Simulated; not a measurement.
Ideal-gas functions of CH3AlFNS (`F[C]1(S)[NH][AlH]1`) at 600 K and 1 bar, from a frequency run at PBE0-D4/def2-TZVP.

Molar mass 107.09 g/mol, point group C1 (symmetry number 1), electronic degeneracy 1, moments of inertia 96.409, 214.066, 258.216 u Å². Harmonic wavenumbers (cm⁻¹, unscaled): 142, 219, 297, 343, 392, 429, 488, 533, 593, 763, 824, 897, 971, 1129, 1206, 1988, 2711, 3566.

Use S(trans) = R[1.5 ln M + 2.5 ln T − 1.1517]; rotational temperatures θ = 24.2544 K / I; S(rot) = R[ln(√π/σ · √(T³/θAθBθC)) + 1.5]; for each mode x = 1.438777 ν̃/T, S = R[x/(eˣ − 1) − ln(1 − e⁻ˣ)] and H = RT x/(eˣ − 1); 1 cm⁻¹ = 0.0119627 kJ/mol; R = 8.31446 J/(mol·K).

Problem. By hand: the entropy, in J/(mol·K).

Solution. Translation 181.7. Rotation: θ = 0.2516, 0.1133, 0.0939 K, giving 121.6. Vibration, mode by mode: 17.31, 13.76, 11.31, 10.17, 9.13, 8.44, 7.47, 6.82, 6.05, 4.36, 3.88, 3.38, 2.94, 2.18, 1.89, 0.41, 0.09, 0.02, in all 109.6. Electronic 0.0. Sum 412.9 J/(mol·K).

Problem. By hand: H − E and G − E in kJ/mol, counted from the electronic energy.

Solution. Zero-point energy ½ × 17491 × 0.0119627 = 104.6; thermal vibration 35.9; translation, rotation and pV give 4 RT = 20.0. H − E = 160.5 kJ/mol, and G − E = 160.5 − 600 × 412.9/1000 = -87.2 kJ/mol.

Vibration gives 27 % of the entropy, 17.3 J/(mol·K) of it from the mode under 150 cm⁻¹: soft modes count most, and the harmonic formula is weakest for them. The sum counts one conformer and one mirror image; others add a mixing term.

Wall-clock times of runs on this molecule (8 atoms): PBE0-D4/def2-TZVP relaxation, 45 s; PBE0-D4/def2-TZVP vibrational analysis, 3.2 min. They ran on 2 threads of Arm Neoverse V1. The hosts were shared, so the times are rough. The program was a development build.
